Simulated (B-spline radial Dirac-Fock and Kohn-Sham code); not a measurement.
# EELS cross sections of the Sm N1 edge

System: neutral samarium, configuration [Xe] 4f6 6s2. The computed values come from a radial finite-basis atomic code: the first Born approximation with generalised oscillator strengths from a Dirac-Hartree-Slater potential (longitudinal and transverse terms; continuum final states only, so no white lines or fine structure). The edge is taken at 347.2 eV (tabulated value).

Generalised oscillator strength df/dE of the whole subshell in 10⁻³ per eV, against momentum transfer:

```csv
q (1/a₀),3 eV above,30 eV above,50 eV above,100 eV above
0.0400,1.03,0.980,0.951,0.861
0.0527,1.03,0.980,0.951,0.861
0.0695,1.03,0.980,0.951,0.861
0.0916,1.03,0.980,0.951,0.861
0.121,1.03,0.979,0.950,0.861
0.159,1.03,0.979,0.950,0.861
0.210,1.03,0.977,0.949,0.861
0.277,1.02,0.975,0.948,0.861
0.365,1.02,0.972,0.945,0.860
0.481,1.01,0.966,0.941,0.860
0.634,0.996,0.955,0.932,0.858
0.836,0.972,0.936,0.918,0.855
1.10,0.934,0.905,0.892,0.848
1.45,0.885,0.860,0.849,0.834
1.91,0.852,0.819,0.793,0.809
2.52,0.933,0.878,0.784,0.789
3.33,1.25,1.24,1.01,0.871
4.39,1.59,1.88,1.58,1.20
5.78,1.23,1.88,1.73,1.45
7.62,0.384,0.842,0.856,0.840
10.0,0.0270,0.115,0.126,0.144
13.2,0.00133,0.00159,0.00175,0.00224
17.5,0.00158,0.00379,0.00409,0.00448
23.0,0.000428,0.000796,0.000872,0.00101
30.3,6.34e-06,8.28e-06,8.90e-06,1.03e-05
40.0,2.64e-05,2.80e-05,2.95e-05,3.34e-05
```

As q goes to zero the values tend to the optical oscillator strength. At 100 eV above the edge the largest value on this grid is at q = 5.78 per a₀; a free electron at rest would take up the loss of 447 eV at q = 5.73 per a₀, where the Bethe ridge forms once the loss is well above the edge energy.
